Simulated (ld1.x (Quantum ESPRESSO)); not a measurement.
Results of a calculation; reference values are marked as such.
## Hardness and transferability of assorted potentials

Generated with ld1.x 7.5 (TM, RRKJ, ultrasoft, PAW), atompaw 4.2 or ONCVPSP 4.0.1. The cutoff is in Ry: for ld1.x and atompaw files where the sum of valence levels is converged to 10 mRy in a Bessel basis, for ONCV files where the hardest occupied wave has 1 mHa per electron of residual kinetic energy. The error is the largest all-electron minus pseudo excitation energy over each file’s own four to seven test configurations (ionisations up to +4, promotions, holes and added fractions of an electron), all of which were solved. The labels leave out finer settings (local radius, basis sizes, second energies), which also bear on the numbers. Spin-polarised tests are not counted. The rows are a selection from randomly drawn settings: files with unsolved tests, undetermined cutoffs or missed reference levels are left out.

A true bound ghost makes a file unfit for plane-wave use even where its test errors are small: the radial tests pick states by their node count and pass the ghost by.

```tsv
element	potential	cutoff (Ry)	largest error (meV)	bound ghosts
O	RRKJ, LDA (PZ), scalar-relativistic, rc 0.70/0.95/0.70 (spd), local p, core correction yes, reference 2s2 2p4	120	+49	none
Al	RRKJ, PBE, scalar-relativistic, rc 2.15/1.60/2.15 (spd), local s, core correction yes, reference 3s2 3p0.5	12	+5.7	none
Mo	TM, LDA (PZ), scalar-relativistic, rc 2.25/3.80/1.50 (spd), local d, core correction no, reference 4d5 5s1 5p0	45	-74	s, p
Tc	RRKJ, PBEsol, scalar-relativistic, rc 2.10/3.40/1.80 (spd), local s, core correction yes, reference 4d6 5s1 5p0	40	-1745	none
Pd	TM, PBE, non-relativistic, rc 2.40/2.30/2.10 (spd), local s, core correction no, reference 4d10 5s0	50	-2235	none
Pb	PAW, PBE, scalar-relativistic, rc 1.90/2.60/2.20 (spd), local smoothed, core correction yes, reference 5d10 6s2 6p2	25	+197	none
Cm	PAW, PBE, scalar-relativistic, rc 2.00/2.60/2.35/1.60 (spdf), local smoothed, core correction yes, reference 5f7 6s2 6p6 6d1 7s2 7p0	60	+308	none
```

Question: Fill in the row for Ti: RRKJ, BLYP, fully relativistic, rc 2.64/4.08/2.96 (spd), local s, core correction no, reference 3d2 4s0 4p0.

Answer: cutoff 18 Ry, largest error +969 meV, bound ghosts: none.

Cost: 8 timed runs behind this needed 0.82 to 3.8 s of wall time each (median 2.1 s), on one thread (processor not recorded).
